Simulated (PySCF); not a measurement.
Isomers of C5H6. Gas-phase values, no solvent. One relaxed conformer stands for each flexible species; it need not be the lowest. Strings in code marks are SMILES.

Computed with PySCF 2.14.0 with B3LYP-D3(BJ)/def2-TZVP. All candidates: neutral, multiplicity 1. B3LYP has the VWN-RPA correlation part, as in Gaussian. 

The HOMO comes out as -6.97 eV and the HOMO–LUMO gap is 7.60 eV. The dipole moment is 0.99 D.

### Question
Say which member has these values.
A. `C#CC1CC1`
B. `CC1=CC=C1`
C. `C=C=C=CC`
D. `C=C1C=CC1`

### Answer
A, `C#CC1CC1`. The others give `C=C=C=CC`: -6.50 eV, 4.98 eV, 0.78 D; `CC1=CC=C1`: -5.13 eV, 3.61 eV, 0.52 D; `C=C1C=CC1`: -6.47 eV, 5.63 eV, 0.57 D
